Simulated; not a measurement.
Q: Ionisation ladder of plutonium, from Pu LXVII to Pu LXXXVIII. Each ion is in the ground configuration listed by NIST, and IE = E(next ion) - E(this ion). Method: scalar-relativistic Kohn-Sham, BLYP, spin-polarised, spherical densities, finite nucleus; open shells are filled with parallel spins first (spin-orbit coupling, left out, can overturn this in heavy ions); Fermi nuclear charge, rms radius 5.8948 fm; computed with a radial shooting solver on a logarithmic mesh with Libxc functionals.

| species | configuration | IE, Delta-SCF (eV) | -e(HOMO) (eV) | HOMO |
|---|---|---|---|---|
| Pu LXVII | [Ar] 3d10 | ? | 7833.7 | 3d |
| Pu LXVIII | [Ar] 3d9 | 8089.2 | 8007.3 | 3d down |
| Pu LXIX | [Ar] 3d8 | 8264.2 | 8181.9 | 3d down |
| Pu LXX | [Ar] 3d7 | 8439.8 | 8357.2 | 3d down |
| Pu LXXI | [Ar] 3d6 | 8615.9 | 8533.1 | 3d down |
| Pu LXXII | [Ar] 3d5 | 8842.6 | 8757.0 | 3d up |
| Pu LXXIII | [Ar] 3d4 | ? | 8938.8 | 3d up |
| Pu LXXIV | [Ar] 3d3 | 9208.0 | 9121.6 | 3d up |
| Pu LXXV | [Ar] 3d2 | 9391.8 | 9305.0 | 3d up |
| Pu LXXVI | [Ar] 3d1 | 9575.9 | 9489.0 | 3d up |
| Pu LXXVII | [Ar] | 10534.3 | 10460.4 | 3p |
| Pu LXXVIII | [Ne] 3s2 3p5 | 10697.0 | 10623.5 | 3p down |
| Pu LXXIX | [Ne] 3s2 3p4 | ? | 10784.9 | 3p down |
| Pu LXXX | [Ne] 3s2 3p3 | 11068.2 | 10991.5 | 3p up |
| Pu LXXXI | [Ne] 3s2 3p2 | 11234.4 | 11158.0 | 3p up |
| Pu LXXXII | [Ne] 3s2 3p1 | 11397.6 | 11322.7 | 3p up |
| Pu LXXXIII | [Ne] 3s2 | 12705.4 | 12635.0 | 3s |
| Pu LXXXIV | [Ne] 3s1 | 12890.7 | 12818.4 | 3s up |
| Pu LXXXV | [Ne] | 27621 | 27415 | 2p |
| Pu LXXXVI | [He] 2s2 2p5 | 28063 | 27859 | 2p down |
| Pu LXXXVII | [He] 2s2 2p4 | ? | 28297 | 2p down |
| Pu LXXXVIII | [He] 2s2 2p3 | 29081 | 28866 | 2p up |

Estimate the withheld Delta-SCF values.

A: Pu LXVII: 7915.2 eV (NIST 7830); Pu LXXIII: 9024.9 eV (NIST 9130); Pu LXXIX: 10857.3 eV (NIST 10570); Pu LXXXVII: 28497 eV (NIST 27400).

Time and hardware: 23 timed runs behind this needed 0.08 to 0.15 s of wall time each (median 0.12 s), on one thread (processor not recorded).
